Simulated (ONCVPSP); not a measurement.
# Building the ONCV potential for plutonium (PBE, fully relativistic).

ONCVPSP 4.0.1 input, shortened (lines: element, Z, core and valence counts, functional; n l f; lmax; l rc ep ncon nbas qcut; lloc lpopt rc5 dvloc0; l nproj debl; icmod fcfact rcfact), PBE, fully relativistic:

```
  Pu 94.00   15    2        4      upf
    1    0    2.00
    2    0    2.00
    2    1    6.00
    3    0    2.00
    3    1    6.00
    3    2   10.00
    4    0    2.00
    4    1    6.00
    4    2   10.00
    4    3   14.00
    5    0    2.00
    5    1    6.00
    5    2   10.00
    6    0    2.00
    6    1    6.00
    5    3    6.00
    7    0    2.00
    3
    0    3.45    0.00    4    7    1.50
    1    3.00    0.14    4    8    2.50
    2    3.40    0.05    4    8    2.60
    3    1.35    0.00    4    9   12.80
    4    5    1.00    0.00
    0    1    2.80
    1    2    2.90
    2    2    2.40
    3    1    3.90
    0    0.00    0.00
```

Open shells are filled in proportion to 2j + 1.

All-electron outer shells of the reference configuration (PBE, scalar-relativistic, ld1.x):

| shell | level (eV) | outermost node (bohr) | outermost maximum (bohr) |
| --- | --- | --- | --- |
| 7s | -3.85 | 1.69 | 3.47 |
| 5f | -1.97 | 0.42 | 0.99 |
| 6d | -1.32 | 1.03 | 2.48 |
| 7p | -0.96 | 2.19 | 5.18 |

(1) Is a potential produced?

Answers

(1) No. ONCVPSP 4.0.1 stopped with "optimize: ERROR ps0norm > uunorm, code will stop": the continuity conditions at rc already need more norm inside rc than the all-electron wave has, so norm conservation cannot be met. It happened in the p channel.

Timing: the ONCVPSP run behind this lasted 1.6 s of wall time on one thread (processor not recorded).
